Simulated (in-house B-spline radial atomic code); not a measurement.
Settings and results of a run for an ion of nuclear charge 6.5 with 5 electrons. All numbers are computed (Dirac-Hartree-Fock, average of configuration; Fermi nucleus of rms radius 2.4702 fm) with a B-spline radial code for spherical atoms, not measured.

Command:
```bash
python run_scf.py task.json out
```
Settings (nuclear radius in fm, mass in u):
```
Z                6.5
configuration    [He] 2s2 2p1
hamiltonian      dirac
method           hf
spin_polarised   False
nucleus          fermi
rms_radius       2.4702
atomic_mass      12.0
speed_of_light   137.035999084
```

Output (hartree, bohr):
```
 radial grid: 70 intervals, B-splines of order 8, outer radius 18.1818 bohr

 iter        energy (Eh)    residual
    1        -44.1292970    1.40e-01
    2        -44.7268734    6.47e-03
    3        -44.7311265    3.88e-03
    4        -44.7322348    2.48e-03
    5        -44.7326682    7.19e-04
    6        -44.7326811    8.76e-05
    7        -44.7326814    4.13e-06
    8        -44.7326814    2.79e-08

 total energy                      -44.732681
 kinetic                             44.77933
 electron-nucleus                  -101.00466
 electron-electron                   11.49264

 orbital      occ     eigenvalue          <r>       <r^2>       <1/r>       r_max    small
 1s1/2      2.000      -14.38895     0.246075    0.081572     6.17261      0.1602  5.07e-04
 2s1/2      2.000       -1.58195      1.30949     2.03232     1.08729       1.056  6.10e-05
 2p1/2      0.333       -1.29865      1.27056     1.99235     1.01987      0.9623  5.57e-05
 2p3/2      0.667       -1.29804       1.2712     1.99418     1.01913      0.9628  5.57e-05
```


For the Dirac Hamiltonian the kinetic term is c α·p + (β - 1)c².

The calculation behind this took 0.45 s of wall time on one thread (processor not recorded).
